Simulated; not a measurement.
Trial structure: C3H9Ge (intended: SMILES C[C](C)[GeH3]), positions of C3 and Ge4 exchanged.

```xyz
13

C     -0.4378     1.5117    -0.0089
C     -0.1397     0.0580    -0.0181
C      1.6624    -0.6025    -0.1146
Ge    -1.2886    -0.8789     0.1117
H     -1.2060     1.7653    -0.7432
H     -0.8242     1.8306     0.9647
H      0.4551     2.0938    -0.2293
H     -2.1711    -0.4999    -0.4089
H     -1.0332    -1.8607    -0.2789
H     -1.5723    -1.0084     1.1632
H      1.7846    -1.9129     0.6038
H      2.1389    -0.8706    -1.5165
H      2.6320     0.3746     0.4750
```
Charge 0, spin multiplicity 2.

Q: Describe the outcome of relaxing it with B3LYP (VWN5)/def2-TZVP, unrestricted.

A: After 44 energy evaluations the energy has fallen by 468.3 kcal/mol and it is the intended molecule with like atoms exchanged. Against the start: Newly counted as bonds: C2–C3 (1.92 → 1.49 Å), C3–H11 (1.50 → 1.09 Å), C3–H12 (1.50 → 1.10 Å), C3–H13 (1.50 → 1.10 Å). The end point (Cs): minimum.

Final geometry:
```xyz
13

C     -0.0508     1.5579     0.1852
C      0.1269     0.0805     0.0472
C      1.4435    -0.4005    -0.4707
Ge    -1.3581    -1.1396     0.3099
H     -0.0461     2.0545    -0.7973
H     -0.9825     1.8332     0.6821
H      0.7770     2.0046     0.7515
H     -2.1939    -1.3327    -0.9808
H     -0.8310    -2.5268     0.7312
H     -2.3062    -0.5884     1.3947
H      1.5492    -1.4859    -0.4312
H      1.5968    -0.0957    -1.5172
H      2.2754     0.0391     0.0953
```

At the end point <S²> = 0.75. Bonds are judged by distance (1.2 times the sum of covalent radii, 1.32 for bridging hydrogen, 1.5 where pieces are held stiffly; atoms across a flat four-ring of two O, N, S or halogen bridges, and doubly bridged s-block atoms, are not joined).
